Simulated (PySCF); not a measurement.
PySCF input file for B(H)3(OH2) (BH5O), SMILES B.O (of its parts, which are bonded in the computed structure), neutral, multiplicity 1, C-PCM-B3LYP/def2-SVP. Geometry optimised at B3LYP-D3(BJ)/def2-TZVP.

```python
import numpy as np
from pyscf import gto, scf, dft
from pyscf.solvent import pcm

mol = gto.M(
    atom='''
    B     0.95599357   -0.01700781    0.00000000
    H     1.23137981    0.55246479    1.01882037
    H     1.13869990   -1.20771626    0.00000002
    H     1.23137982    0.55246477   -1.01882039
    O    -0.76831862    0.10949622   -0.00000000
    H    -1.11743921   -0.34407198    0.77853999
    H    -1.11743921   -0.34407200   -0.77853998
    ''',
    basis='def2-SVP',
    charge=0,
    spin=0,
    max_memory=1600,
    verbose=3,
)
mf = dft.RKS(mol, xc='b3lyp').density_fit(auxbasis='def2-universal-jkfit')
mf.grids.level = 3
mf.conv_tol = 1e-9
mf.max_cycle = 100
mf.kernel()
res = {}
for name, eps in {'water': 78.355, 'benzene': 2.2706, 'acetonitrile': 35.688}.items():
    s = mf.PCM()
    s.with_solvent.method, s.with_solvent.eps, s.with_solvent.lebedev_order = 'C-PCM', eps, 29
    s.kernel(mf.make_rdm1())
    res[name] = (s.e_tot, eps, s.dip_moment(), s.mo_energy, s.converged)
    print(f'{name}: electrostatic solvation free energy {(s.e_tot - mf.e_tot) * 627.509474:.3f} kcal/mol')
```

It prints:

```
converged SCF energy = -102.981674465525

WARN: PCM is an experimental feature. It is still in testing.
Features and APIs may be changed in the future.

converged SCF energy = -103.000861063626
Dipole moment(X, Y, Z, Debye): -5.08691, -1.61575,  0.00000
water: electrostatic solvation free energy -12.040 kcal/mol

WARN: PCM is an experimental feature. It is still in testing.
Features and APIs may be changed in the future.

converged SCF energy = -102.991948560623
Dipole moment(X, Y, Z, Debye): -4.74350, -1.47512,  0.00000
benzene: electrostatic solvation free energy -6.447 kcal/mol

WARN: PCM is an experimental feature. It is still in testing.
Features and APIs may be changed in the future.

converged SCF energy = -103.000524871149
Dipole moment(X, Y, Z, Debye): -5.07381, -1.61024,  0.00000
acetonitrile: electrostatic solvation free energy -11.829 kcal/mol
```

The calculation finished and met its thresholds.
